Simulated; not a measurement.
Results of a calculation; reference values are marked as such.
Ionisation ladder of strontium, from Sr XXIII to Sr XXXIII. Each ion is in the ground configuration listed by NIST, and IE = E(next ion) - E(this ion). Level of theory: non-relativistic Kohn-Sham, TPSS, spin-polarised, spherical densities, point nucleus; open shells are filled with parallel spins first (spin-orbit coupling, left out, can overturn this in heavy ions); meta-GGA in the generalised Kohn-Sham scheme; relativity is left out, which matters for an element this heavy (a radial shooting solver on a logarithmic mesh with Libxc functionals).

species    configuration  E (hartree)  IE, Delta-SCF (eV)  -e(HOMO) (eV)     HOMO  <r> HOMO (bohr)  IE, NIST (eV)       kind  error (eV)
Sr XXIII    [Ne] 3s2 3p4  -2833.68442              1031.0         1006.7  3p down            0.427           1038  semi-emp.        -7.0
Sr XXIV     [Ne] 3s2 3p3  -2795.79479              1098.5         1072.3    3p up            0.421           1105  semi-emp.        -6.5
Sr XXV      [Ne] 3s2 3p2  -2755.42612              1150.7         1124.7    3p up            0.417           1165  semi-emp.       -14.3
Sr XXVI     [Ne] 3s2 3p1  -2713.13704              1202.3         1176.7    3p up            0.413           1211  semi-emp.        -8.7
Sr XXVII        [Ne] 3s2  -2668.95337              1308.6         1286.4       3s            0.425           1333  semi-emp.       -24.8
Sr XXVIII       [Ne] 3s1  -2620.86261              1365.2         1342.8    3s up            0.421         1387.2  semi-emp.       -22.0
Sr XXIX             [Ne]  -2570.69114              3340.2         3266.5       2p            0.149           3345  semi-emp.        -4.5
Sr XXX      [He] 2s2 2p5  -2447.94101              3487.4         3413.9  2p down            0.147           3497  semi-emp.        -9.6
Sr XXXI     [He] 2s2 2p4  -2319.78205              3631.8         3560.5  2p down            0.146           3664  semi-emp.       -32.2
Sr XXXII    [He] 2s2 2p3  -2186.31479              3835.5         3757.5    2p up            0.143           3830  semi-emp.        +5.5
Sr XXXIII   [He] 2s2 2p2  -2045.36307              3991.2         3913.5    2p up            0.142           4053  semi-emp.       -61.8

Reference values: NIST Atomic Spectra Database (exp. = measured, semi-emp. = semi-empirical, theory = theoretical value adopted there). Errors are taken from the NIST values before rounding. The ionisation energy per charge of the ion left behind rises most, in proportion, at Sr XXIX ([Ne]), from 48.758 to 115.18 eV. Against the entries that are not theoretical the mean signed error is -0.8 % and the largest -1.9 %. Relativity is left out here, which matters for elements this heavy. Open shells are spherical and high-spin; term and fine-structure splittings are not resolved.

Cost: 12 timed runs behind this took 0.05 to 0.09 s of wall time each (median 0.08 s), on one thread (processor not recorded).
